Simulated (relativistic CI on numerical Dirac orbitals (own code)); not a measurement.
**Radial parameters of Cn³⁴⁺**

These numbers are calculated, not measured: Dirac-Coulomb-Breit CI, KLI orbitals optimised for each configuration, QED by a radiative potential, unscaled Slater integrals (own radial code, finite nucleus).

Slater integrals F^k, G^k are unscaled and averaged over j, outside the closed core [Kr] 4d10 4f14; ζ comes from projecting the Hamiltonian with its Breit term on Σ l·s of the shell.

- 5s2 5p6 5d9 5f: ζ(5d) = 118230, F^2(5d,5f) = 183410, F^4(5d,5f) = 125660, G^1(5d,5f) = 226090, G^3(5d,5f) = 146020, G^5(5d,5f) = 107110, ζ(5f) = 21339 cm⁻¹; <r>(5d) = 0.5394, <r^2>(5d) = 0.3275, <r>(5f) = 0.5725, <r^2>(5f) = 0.3717 (bohr units).
- 5s2 5p6 5d9 6s: ζ(5d) = 118810, G^2(5d,6s) = 52900 cm⁻¹; <r>(5d) = 0.5385, <r^2>(5d) = 0.3264, <r>(6s) = 0.7588, <r^2>(6s) = 0.6396 (bohr units).
- 5s2 5p6 5d9 5g: ζ(5d) = 118250, F^2(5d,5g) = 181920, F^4(5d,5g) = 121570, G^2(5d,5g) = 154730, G^4(5d,5g) = 112370, G^6(5d,5g) = 86265, ζ(5g) = 2193.1 cm⁻¹; <r>(5d) = 0.5393, <r^2>(5d) = 0.3275, <r>(5g) = 0.601, <r^2>(5g) = 0.4056 (bohr units).

Averages of the first 9 configurations, taken without configuration mixing, which lowers the lowest level and can move excited configurations by several eV; other configurations of the list can lie among them:

```
  Configuration  Parity  States  Average energy above the lowest level (eV)
   5s2 5p6 5d10    even       1                                         0.0
 5s2 5p6 5d9 5f     odd     140                                       224.8
 5s2 5p6 5d9 6s    even      20                                       251.8
 5s2 5p6 5d9 5g    even     180                                       443.3
5s2 5p5 5d10 5f    even      84                                       504.4
 5s2 5p6 5d9 6p     odd      60                                       367.7
5s2 5p5 5d10 5g     odd     108                                       723.3
 5s 5p6 5d10 5f     odd      28                                       777.8
 5s2 5p6 5d9 6d    even     100                                       487.7
```

Timing: the run behind this took 1.3 s (wall time) on one thread of Arm Neoverse N1. The host was shared with other jobs.
